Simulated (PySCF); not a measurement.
## Telling isomers of C4H7FOSi apart by NMR

PySCF 2.14.0 with density-fitted response routines calculation with GFN2-xTB structure and PBE0/pcSseg-1 with gauge-including orbitals; non-relativistic, one computed conformer, no solvent, equivalent nuclei averaged.

Chemical shifts δ = σref − σ; 1H (31.72 ppm) and 13C (186.93 ppm) against TMS, all at this level. Splittings of carbon signals by F and P are missing where no couplings were computed. Where no couplings were computed, multiplicities follow the n + 1 count of equivalent neighbours, and m marks all less simple cases (inequivalent or close neighbours, rings, F or P nearby). Shifts are as computed. Against solution values, carbons near 30 ppm lie about +3 ppm off and those near 130 ppm about +5 ppm. Of 1309 compounds with measured shifts, 239 miss one by over three times the rms of a fit or turn the order of signals round; such compounds aren't used in these exercises.

(1) Tabulate the signals of `O=C=C(F)CC[SiH3]`, `C=C1C[C@H]1O[SiH2]F`, `C[SiH2]/C(F)=C/C=O`, `O=C(/C=C/F)C[SiH3]` and their relative energies.

(2) What is the quickest way to tell O=C=C(F)CC[SiH3] from O=C(/C=C/F)C[SiH3]?

(3) What is the quickest way to tell O=C=C(F)CC[SiH3] from C[SiH2]/C(F)=C/C=O?

(4) What is the quickest way to tell C=C1C[C@H]1O[SiH2]F from C[SiH2]/C(F)=C/C=O?

## Answers

(1) 
```tsv
SMILES	carbon types	δC	δH	E rel. (kcal/mol)
O=C=C(F)CC[SiH3]	2×C 2×CH2	254.1, 124.1, 31.8, 11.9	3.93 (t, 3H), 2.59 (m, 2H), 1.25 (m, 2H)	49.0
C=C1C[C@H]1O[SiH2]F	1×C 1×CH 2×CH2	142.8, 114.7, 50.7, 16.1	6.21 (br s, 1H), 5.98 (br s, 1H), 4.98 (m, 1H), 4.55 (m, 1H), 4.34 (m, 1H), 1.49 (m, 1H), 1.42 (m, 1H)	0.0
C[SiH2]/C(F)=C/C=O	1×C 2×CH 1×CH3	195.9, 190.1, 131.4, -7.6	10.46 (m, 1H), 5.84 (m, 1H), 4.49 (m, 2H), 0.51 (t, 3H)	25.0
O=C(/C=C/F)C[SiH3]	1×C 2×CH 1×CH2	205.1, 176.3, 116.6, 31.8	8.05 (m, 1H), 6.28 (m, 1H), 3.88 (t, 3H), 2.24 (q, 2H)	27.6
```

Energies are electronic energies at PBE0/pcSseg-1 on these geometries, without zero-point or thermal terms, each for the one conformer computed, which needn't be the lowest.

(2) Both give the same number of carbon signals, but DEPT or the intensities differ. The first has a terminal carbon of a ketene (C) at 124.1 ppm, the second a β carbon of a C=C–C=O unit (CH) at 176.3 ppm. Their most deshielded carbons lie at 254.1 and 205.1 ppm. In the proton spectra the most deshielded non-exchanging signals are 3.93 (t, 3H) and 8.05 (m, 1H).

(3) Both give the same number of carbon signals, but DEPT or the intensities differ. The first has a terminal carbon of a ketene (C) at 124.1 ppm, the second an aldehyde carbonyl carbon (CH) at 190.1 ppm. Their most deshielded carbons lie at 254.1 and 195.9 ppm. In the proton spectra the most deshielded non-exchanging signals are 3.93 (t, 3H) and 10.46 (m, 1H).

(4) Both give the same number of carbon signals, but DEPT or the intensities differ. The first has a terminal =CH2 carbon at 114.7 ppm, the second an aldehyde carbonyl carbon (CH) at 190.1 ppm. Their most deshielded carbons lie at 142.8 and 195.9 ppm. In the proton spectra the most deshielded non-exchanging signals are 6.21 (br s, 1H) and 10.46 (m, 1H).

Timing: 4 timed runs behind this (PBE0/pcSseg-1 NMR shielding; inputs of 14 atoms) took 27 to 55 s of wall time each, on one thread of various Arm Neoverse and Intel Xeon processors. The hosts were shared with other jobs, which can slow a run.
